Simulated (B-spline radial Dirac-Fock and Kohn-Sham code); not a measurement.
## How the binding energies of Am⁸⁸⁺ add up

System: americium as Am⁸⁸⁺, 1s2 2s2 2p3; nuclear rms radius 5.9048 fm (A = 243).

Method: Dirac-Fock ΔSCF + Breit + QED. Computed with a radial finite-basis atomic code. No correlation. Energies are counted from the vacuum level.

All terms are in eV, carry their sign (relaxation lowers the binding energy) and add up to the binding energy; ⟨r⟩ is the mean radius of the orbital in the initial state.

```
subshell  −ε (Koopmans)  relaxation    Breit  self-energy  vacuum polarisation  binding energy  ⟨r⟩ (bohr)
       K       137049.5      -18.33  -459.46      -393.44               102.81        136281.1       0.013
      L1        33835.9       -1.88   -55.60       -69.86                17.59         33726.1       0.052
    L2,3        30162.0       -2.11   -55.74        -8.43                 0.72         30096.5       0.052
```

For the deepest level, K (1s), the Breit terms make up -0.337 % of the binding energy, QED -0.213 % and orbital relaxation -0.013 %.

Going to the tabulated ground configuration of the next ion removes an electron from L2,3 (2p), computed at 30096.5 eV. NIST lists 28500 ± 300 eV as the ionisation energy of this species (theoretical), -1596.46 eV from the computed value. Where a p, d or f shell is open in either ion the computed value averages over both j values and all terms, while the table refers to the lowest levels; that difference holds spin-orbit splitting (largest in heavy or highly charged ions), term energies where several electrons share open shells, and correlation, and it can reach 10 % or more.
